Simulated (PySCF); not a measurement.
# NMR data sheet: C₅H₁₀N₂OSi

- Formula: C5H10N2OSi
- SMILES: C[Si](C)(C)c1nnco1
- Point group of the computed structure: Cs
- Degrees of unsaturation: 3
- Carbon signals: 3
- Proton signals: 2

Atoms are numbered as in `[CH3:1][Si:2]([CH3:3])([CH3:4])[c:5]1[n:6][n:7][cH:8][o:9]1`. Each H is labelled by its parent atom.

A single conformation, rapidly exchanging positions averaged, relativity neglected, no solvent model. Shielding tensors at PBE0/pcSseg-1 (GIAO); geometry from GFN2-xTB; PySCF 2.14.

Referencing at the same level of theory: 1H, 13C, 29Si vs TMS; 15N vs NH3; 17O against H2O.

| carbon | δC, type | δH (multiplicity) | HMBC from (2–3 bonds) | span of the C tensor (ppm) |
| --- | --- | --- | --- | --- |
| C1/C3/C4 | -0.7, CH3 | 0.43 (s) | H(C1)/H(C3)/H(C4) | 9 |
| C5 | 175.3, C | – | H(C8), H(C1)/H(C3)/H(C4) | 179 |
| C8 | 159.7, CH | 8.34 (s) | – | 165 |

Other nuclei:
```
atoms  nucleus                         environment  δ (ppm)  σ (ppm)
  Si2     29Si               silicon bonded to 4 C     -9.3    358.4
   N6      15N  pyridine-type nitrogen of an azole    369.7   -102.0
   N7      15N  pyridine-type nitrogen of an azole    355.1    -87.4
   O9      17O                aromatic ring oxygen    347.5    -11.4
```

- Carbon types of the structure: 1 × C, 1 × CH, 3 × CH3, which accounts for all hydrogens.
- δC 175.3: substituted aromatic carbon next to the ring oxygen.
- δC 159.7: aromatic CH between two ring heteroatoms.
- δC -0.7: methyl carbon bonded to Si; an electropositive neighbour leaves it electron-rich and shielded.
- δH 8.34: hydrogen on an aromatic CH between two ring heteroatoms; aromatic region.
- δH 0.43: hydrogen on a methyl carbon bonded to Si; an electropositive neighbour shields it, as in TMS itself.

Shifts are as computed. Against solution values, carbons near 30 ppm lie about +3 ppm off and those near 130 ppm about +5 ppm. Of 1211 compounds with measured shifts, 218 miss one by over three times the rms of a fit or turn the order of signals round; such compounds aren't used in these exercises. Unscaled 17O shifts of doubly bonded oxygen tend to come out too high, by tens of ppm or more. Experimental scales use liquid or dissolved standards, which lie at an offset from isolated NH3 (liquid NH3: subtract about 20 ppm) and H2O (liquid H2O: subtract about 36 ppm). Unscaled 15N shifts of sp2 nitrogen come out 20 to 40 ppm too high even then. Multiplicities follow the n + 1 count of equivalent neighbours, as no J values were calculated; m marks all less simple cases, F and P coupling included.

The PBE0/pcSseg-1 NMR shielding run behind this (19 atoms in its input) took 96 s on one thread (processor not recorded).
